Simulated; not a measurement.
`OC(F)[SiH2]S` and `CC(O)F` differ in one atom or group.

PBE0-D4/def2-TZVP geometries, multiplicity 1. Each molecule was computed in one conformer, which needn't be the lowest.

```csv
property,`OC(F)[SiH2]S`
HOMO–LUMO gap (PBE0/def2-TZVPP) / eV,7.77
HOMO energy (PBE/def2-TZVPP) / eV,-6.60
LUMO energy (B3LYP/def2-TZVPP) / eV,-0.38
size of the dipole moment (B3LYP/def2-TZVPP) / D,1.45
size of the dipole moment (ωB97M-V/def2-TZVPP) / D,1.46
LUMO energy (PBE0/def2-TZVPP) / eV,-0.13
```

(1) What does the change do to each property? (Best estimate.)

Answers

(1) The calculation gave: 
```csv
property,`CC(O)F`,shift
HOMO–LUMO gap (PBE0/def2-TZVPP) / eV,9.93,2.16
HOMO energy (PBE/def2-TZVPP) / eV,-7.16,-0.56
LUMO energy (B3LYP/def2-TZVPP) / eV,0.62,1.00
size of the dipole moment (B3LYP/def2-TZVPP) / D,1.63,0.18
size of the dipole moment (ωB97M-V/def2-TZVPP) / D,1.63,0.17
LUMO energy (PBE0/def2-TZVPP) / eV,1.04,1.17
```

With PBE0 the HOMO falls by 0.98 eV and the LUMO rises by 1.17 eV, so the gap widens by about 2.15 eV. PBE moves the HOMO by -0.56 eV and ωB97M-V by -1.24 eV. Dipoles are sizes alone; their direction can turn.

B3LYP here is the variant with VWN-RPA as its local correlation; programs differ in this.

Positive LUMOs are unbound, so they and the gaps depend on the basis.

Wall-clock times of runs on species here (9 to 10 atoms): PBE0-D4/def2-TZVPP single point (2 runs), 2.5 to 10 s each on 2 to 4 threads; PBE0-D4/def2-TZVP vibrational analysis, 3.9 min on 2 threads. They ran on Arm Neoverse V2 or Intel Xeon at 2.5 GHz. The hosts were shared, so the times are rough. The program was a development build.
